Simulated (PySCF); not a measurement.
PySCF was given this input:
```python
from pyscf import gto, scf, dft

mol = gto.Mole()
mol.atom = '''
    C    -1.104298   -0.033029   -0.002672
    S     0.687163    0.020553    0.001663
    H    -1.436201   -0.647450   -0.835764
    H    -1.446032   -0.462069    0.935869
    H    -1.486597    0.978850   -0.110675
'''
mol.basis = 'pcseg-1'
mol.charge = 0
mol.spin = 1
mol.verbose = 5
mol.build()

mf = dft.UKS(mol)
mf.xc = 'blyp'
mf.kernel()
mf.analyze()
```

Question: What is the computed HOMO energy (BLYP/pcseg-1 (PySCF))?

Answer: -5.17 eV

Question: What is the computed total energy (BLYP/pcseg-1)?

Answer: -11918.8490 eV

Question: What number of basis functions does BLYP/pcseg-1 give?

Answer: 47

Question: Estimate the dipole moment that BLYP/pcseg-1 returns for this input.

Answer: 1.81 D

These values belong to the state on which the SCF converged, which isn't shown to be the lowest.
